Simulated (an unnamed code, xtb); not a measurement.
One start relaxed at several levels (xtb for GFN2-xTB, else the unnamed code in def2-TZVP; the unnamed code runs restricted): CH6F2Si2 (intended: SMILES F[SiH](F)C[SiH3]), torsions set: F1-Si2-C4-Si5 = 120 deg, Si2-C4-Si5-H9 = 60 deg.

```xyz
11

F     -1.2366    -0.3528    -2.4803
Si    -1.2569     0.1314    -0.8648
F     -2.7779    -0.1741    -0.2030
C      0.0474    -0.8046     0.0914
Si     1.2736     0.3918     0.8357
H     -0.9729     1.5717    -0.7856
H      0.5786    -1.4978    -0.5926
H     -0.4373    -1.3865     0.9020
H      0.5690     1.3082     1.7442
H      2.2942    -0.3532     1.5881
H      1.9189     1.1657    -0.2352
```
Charge 0, spin multiplicity 1.

The start has about Cs symmetry, which a relaxation tends to keep; saddle points are then followed down their imaginary modes, and whether a run stops on one can hang on numerical noise. Bonds are judged by distance (1.2 times the sum of covalent radii, 1.32 for bridging hydrogen, 1.5 where pieces are held stiffly; atoms across a flat four-ring of two O, N, S or halogen bridges, and doubly bridged s-block atoms, are not joined).

| level | first stationary point | lowering from it (kcal/mol) | final structure | point group | C–Si bonds (Å) | F–Si bonds (Å) | C–H bonds (Å) | lowest mode (cm⁻¹) | rough cost (core-s, shared machine) |
|---|---|---|---|---|---|---|---|---|---|
| GFN2-xTB | first-order saddle, 40i cm⁻¹ | 0.9 | same bonds | C1 | 1.878 to 1.906 | 1.601 to 1.603 | 1.090 to 1.092 | 38 | - |
| PBE | minimum | 0.0 | same bonds | C1 | 1.851 to 1.893 | 1.610 | 1.103 | 39 | 300 |
| PBE0 | first-order saddle, 43i cm⁻¹ | 0.9 | same bonds | C1 | [?] | [?] | [?] | 38 | 1000 |

Estimate the withheld PBE0 entries.


- PBE0, C–Si bonds (Å): 1.839 to 1.880
- PBE0, F–Si bonds (Å): 1.591
- PBE0, C–H bonds (Å): 1.096

GFN2-xTB: Another start of this set ends 0.61 kcal/mol lower at this level (same bonds; that end against this one: another conformation, F–Si–C–Si torsions 56° against 57/168°; Cs).
